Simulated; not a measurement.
**Nudged elastic band run: FGeH$_{4}$NO$_{2}$**

The input (input.yaml):

```yaml
crystal:
  periodic: [false, false, false]
  atoms:
    - { symbol: "N", position_ang: [-0.289658, 0.348031, -1.456974] }
    - { symbol: Ge, position_ang: [0.14694, 0.094787, 0.297359] }
    - { symbol: O, position_ang: [1.003267, -1.470853, 0.34614] }
    - { symbol: O, position_ang: [-1.292142, 0.201496, 1.348821] }
    - { symbol: F, position_ang: [1.204087, 1.303285, 1.021308] }
    - { symbol: H, position_ang: [-0.596248, 1.305236, -1.663507] }
    - { symbol: H, position_ang: [0.48209, 0.106666, -2.089801] }
    - { symbol: H, position_ang: [1.432769, -1.587655, 1.214799] }
    - { symbol: H, position_ang: [-2.002805, -0.347294, 0.964855] }
basis:
  gaussian: { orbitals: def2-SVP }
hamiltonian:
  xc: revpbe
  dispersion: d4
neb:
  order_check: false
  images: 5
  f_tol: 0.05
  max_iterations: 60
  initial_path: idpp
  final_atoms:
    - { symbol: "N", position_ang: [-0.14666187, 0.3200519, -1.58963125] }
    - { symbol: Ge, position_ang: [0.02931962, -0.03708886, 0.17759645] }
    - { symbol: O, position_ang: [0.98162975, -1.5406474, 0.30802448] }
    - { symbol: O, position_ang: [-1.61935202, -0.06953345, 0.85917877] }
    - { symbol: F, position_ang: [0.90644228, 1.12797867, 1.19184115] }
    - { symbol: H, position_ang: [-0.70141392, 1.15538769, -1.79934048] }
    - { symbol: H, position_ang: [0.73714125, 0.34370139, -2.10712298] }
    - { symbol: H, position_ang: [1.48922574, -1.53216136, 1.14175893] }
    - { symbol: H, position_ang: [-1.58803082, 0.18601041, 1.80069492] }
```

Command:

```bash
$ dft run input.yaml --threads 2 --pin off --max-ram 3072MiB --backend cpu --events-out ev --progress --plain --runs-dir out
```

Output, in part (warnings, iteration lines, the closing report on the highest movable image, with atoms numbered from 0):

```
NEB end point (image 0): max|allowed force component| = 9.702e-3 eV/Å (the criterion of neb.relax_end_points is 1.000e-2)
NEB end point (image 6): max|allowed force component| = 1.236e-3 eV/Å (the criterion of neb.relax_end_points is 1.000e-2)
NEB iter   1: max|band force component| = 9.482e-1 eV/Å  barrier→ = 0.1806 eV  barrier← = 0.1826 eV  Δτ_max = 0.0752 Å  (197 SCF iters)
NEB iter   2: max|band force component| = 5.097e-1 eV/Å  barrier→ = 0.1017 eV  barrier← = 0.1037 eV  Δτ_max = 0.1864 Å  (145 SCF iters)
NEB iter   3: max|band force component| = 3.519e-1 eV/Å  barrier→ = 0.0283 eV  barrier← = 0.0303 eV  CI = image 3  Δτ_max = 0.0826 Å  (150 SCF iters)
NEB iter   4: max|band force component| = 1.153e-1 eV/Å  barrier→ = 0.0163 eV  barrier← = 0.0183 eV  CI = image 2  Δτ_max = 0.0594 Å  (144 SCF iters)
NEB iter   5: max|band force component| = 6.701e-2 eV/Å  barrier→ = 0.0162 eV  barrier← = 0.0182 eV  CI = image 2  Δτ_max = 0.0734 Å  (145 SCF iters)
NEB iter   6: max|band force component| = 5.353e-2 eV/Å  barrier→ = 0.0161 eV  barrier← = 0.0181 eV  CI = image 2  Δτ_max = 0.0156 Å  (143 SCF iters)
NEB iter   7: max|band force component| = 1.512e-2 eV/Å  barrier→ = 0.0161 eV  barrier← = 0.0181 eV  CI = image 2  Δτ_max = 0.0000 Å  (294 SCF iters)
Total energy: -64866.85763023 eV, -2383.8130495756 hartree
Atom 0 at    -0.108916     0.419954    -1.538464 Å, force     0.002020    -0.001130     0.001616 eV/Å
Atom 1 at     0.107876     0.068055     0.235711 Å, force     0.006412     0.007508     0.000184 eV/Å
Atom 2 at     0.680328    -1.614078     0.416713 Å, force     0.000425    -0.002071    -0.001433 eV/Å
Atom 3 at    -1.421162     0.384191     1.101926 Å, force    -0.001358    -0.004929     0.002308 eV/Å
Atom 4 at     1.314120     1.075836     1.041365 Å, force    -0.002405    -0.000405    -0.002625 eV/Å
Atom 5 at    -0.642085     1.282120    -1.700361 Å, force    -0.000050    -0.001975     0.000027 eV/Å
Atom 6 at     0.776055     0.476482    -2.055386 Å, force    -0.002157     0.000844     0.000703 eV/Å
Atom 7 at     1.251186    -1.672821     1.207081 Å, force    -0.001280    -0.001474     0.000442 eV/Å
Atom 8 at    -1.869101    -0.466040     1.274414 Å, force    -0.001607     0.003632    -0.001221 eV/Å
Dipole moment:    -0.013440    -0.106950    -0.142229 e Å
```

The run converged. A vibrational analysis at the climbing image gives one clearly imaginary mode, 119i cm⁻¹: a first-order saddle point.

Final band (atoms are numbered from 1 in the order of the input):

```csv
image,path coordinate (Å),energy (kJ/mol),dihedral F5–Ge2–O4–H9 (°)
0,0.00,0.0,172
1,0.40,0.7,-164
2,0.80,1.5,-135
3,1.18,0.9,-106
4,1.55,0.6,-76
5,1.93,0.3,-52
6,2.30,-0.2,-26
```

Run time: 81 s on 2 threads of Arm Neoverse V1, on a shared host, peak memory 0.15 GiB.
